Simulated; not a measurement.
Reactions of FH5SSi2 (`F[SiH2][SiH2]S`).

Calculated with an electronic-structure code (gas phase, PBE0-D4/def2-TZVP geometries, no zero-point term in ΔE). CCSD(T)/CBS is the MP2 limit (def2-TZVPP, def2-QZVPP) plus CCSD(T) − MP2 in def2-TZVPP, frozen cores. This one scheme is used for every species. Double bonds are as drawn, so ΔE can hold a change between cis and trans. Functionals use def2-TZVPP. Elements past krypton have def2 core potentials. For Sn outer-core shells are correlated without core-valence functions, which leaves a few kJ/mol of doubt a bond. Each species was taken in one conformer, which may not be the lowest.

```
                                                                               reaction  MP2/CBS(def2) (kcal/mol)  ωB97X-V (kcal/mol)  PBE-D4 (kcal/mol)  ωB97M-V (kcal/mol)  CCSD(T)/CBS(def2) (kcal/mol)
                                      `F[SiH2][SiH2]S` + `CF` → `FC[SiH2][SiH2]F` + H₂S                      20.3                17.9               18.3                17.8                          18.8
                 `F[SiH2][SiH2]S` + `B[NH][AlH][O]C` → `C[O][AlH][SiH2]S` + `BN[SiH2]F`                      -0.5                -0.5                1.0                -0.1                          -0.5
            `F[SiH2][SiH2]S` + `FCO[SiH2][SiH3]` → `[SiH3][SiH2]O[SiH2]S` + `FC[SiH2]F`                     -40.4               -35.3              -31.1               -37.7                         -37.8
                                    `F[SiH2][SiH2]S` + `OCS` → `OCS[SiH2]S` + `F[SiH3]`                     -23.1               -18.9              -18.6               -20.5                         -20.2
                    `F[SiH2][SiH2]S` + `NC/C(O)=C\F` → `O/C(=C\F)[SiH2]F` + `NC[SiH2]S`                      -6.6                -3.3               -0.8                -5.2                          -4.9
`F[SiH2][SiH2]S` + `C=[CH][SnH]([CH3])[F]` → `C=C[SiH2][SiH2]F` + `[CH3][SnH]([F])[SH]`                      -5.7                -6.2               -6.9                -6.3                          -5.9
                `F[SiH2][SiH2]S` + `[SiH3]P[SiH3]` → `F[SiH2]P[SiH3]` + `[SiH3][SiH2]S`                      -1.8                -1.7               -1.5                -1.8                          -1.8
                            `F[SiH2][SiH2]S` + `O[SiH3]` → `[SiH3]O[SiH2]S` + `F[SiH3]`                     -32.2               -29.4              -23.7               -30.7                         -30.3
                                    `F[SiH2][SiH2]S` + `BCS` → `BCS[SiH2]F` + `[SiH3]S`                     -20.7               -17.8              -15.7               -19.1                         -18.5
                      `F[SiH2][SiH2]S` + `N[SiH](O)F` → `O[SiH](F)N[SiH2]F` + `[SiH3]S`                     -21.5               -19.2              -14.8               -20.7                         -20.1
```

Largest T1 diagnostic: 0.013, for `B[NH][AlH][O]C`.

Wall times of runs on species here (3 to 13 atoms): PBE-D4/def2-TZVPP single point (29 runs), 0.2 to 4.6 s each on 2 to 4 threads, plus one NVIDIA H100 GPU for one of the runs; wB97X-V/def2-TZVPP single point (29 runs), 0.45 to 16 s each on 2 to 4 threads, plus one NVIDIA H100 GPU for one of the runs; wB97M-V/def2-TZVPP single point (29 runs), 0.7 to 21 s each on 2 to 4 threads, plus one NVIDIA H100 GPU for one of the runs; CCSD(T)/def2-QZVPP single point (4 runs), 8 to 16 s each on 2 threads, plus one NVIDIA H100 GPU for one of the runs; PBE0-D4/def2-TZVP relaxation (29 runs), 0.6 s to 2.6 min each on 2 to 4 threads, plus one NVIDIA H100 GPU for one of the runs; PBE0-D4/def2-TZVP vibrational analysis (21 runs), 2.9 s to 3.9 min each on 2 to 4 threads. They ran on various AMD EPYC, Arm Neoverse and Intel Xeon processors (where recorded). Some hosts and some GPUs were shared, and the program was a development build.
